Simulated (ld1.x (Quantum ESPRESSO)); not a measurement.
## Pseudopotential generation for silver (Ag): ultrasoft, PBE, scalar-relativistic.

```
Element                 : silver
Generator               : ld1.x (Quantum ESPRESSO) 7.5
Type                    : ultrasoft
Functional              : PBE
Relativity              : scalar-relativistic
Frozen core             : [Ar] 3d10
Valence charge          : 19
Reference configuration : 4s2 4p6 4d10 5s0.5 5p0.5
Partial waves           : 4s (bound): rcut 1.50, rcutus 1.75 bohr; 5s (bound): rcut 1.50, rcutus 1.75 bohr; 4p (bound): rcut 1.35, rcutus 1.50 bohr; 5p (bound): rcut 1.35, rcutus 1.50 bohr; 4d (bound): rcut 1.95, rcutus 2.15 bohr; 4d channel at 2.9 Ry: rcut 1.95, rcutus 2.15 bohr
Local potential         : all-electron potential smoothed inside 2.00 bohr (lloc = -2)
Core correction         : none
Augmentation charge     : PSQ, radius 1.15 bohr
```

Problem. Is a potential produced?

Solution. No. ld1.x (Quantum ESPRESSO) 7.5 stopped with "chargeps: negative rho": the spherical valence density built from the smooth waves and the augmentation charge turned negative at some radius.

Timing: the run behind this lasted 0.12 s of wall time on one thread (processor not recorded).
